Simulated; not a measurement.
Reactions of FH5N3Ta, SMILES `[NH]=[Ta]([NH2])([NH2])[F]`.

Calculated with an electronic-structure code (gas phase, PBE0-D4/def2-TZVP geometries, no zero-point term in ΔE). CCSD(T)/CBS is the MP2 limit (def2-TZVPP, def2-QZVPP) plus CCSD(T) − MP2 in def2-TZVPP, frozen cores. DFT in def2-TZVPP. Elements past krypton have def2 core potentials. For Ge, Ta outer-core shells are correlated without core-valence functions, which leaves a few kJ/mol of doubt a bond. Scalar relativity is left out up to krypton. Each species was taken in one conformer, which may not be the lowest.

| reaction | ωB97M-V (kJ/mol) | CCSD/CBS(def2) (kJ/mol) | CCSD(T)/CBS(def2) (kJ/mol) |
| --- | --- | --- | --- |
| `[NH]=[Ta]([NH2])([NH2])[F]` + `[CH3][GeH]([NH2])[OH]` → `[NH]=[Ta]([NH2])([OH])[F]` + `[CH3][GeH]([NH2])[NH2]` | -23 | -21 | -21 |
| `[NH]=[Ta]([NH2])([NH2])[F]` + `CSC(C)N` → `[NH]=[Ta]([NH2])([NH2])[NH2]` + `CSC(C)F` | 112 | 111 | 111 |
| `[NH]=[Ta]([NH2])([NH2])[F]` + `[CH3][Al]([CH3])[F]` → `[NH]=[Ta]([NH2])([F])[F]` + `[CH3][Al]([CH3])[NH2]` | 9 | 18 | 18 |
| `[NH]=[Ta]([NH2])([NH2])[F]` + `OC(O)F` → `[NH]=[Ta]([NH2])([NH2])[OH]` + `OC(F)F` | 35 | 34 | 34 |

Largest T1 diagnostic: 0.018, for `[NH]=[Ta]([NH2])([F])[F]`.

Wall-clock times of runs on species here: CCSD(T)/def2-TZVPP single point (13 runs), 13 s to 11 min each. They ran on 2 to 4 threads of various AMD EPYC, Arm Neoverse and Intel Xeon processors (where recorded), plus one NVIDIA H100 GPU for one of the runs. Some shared hosts and GPUs; development build.
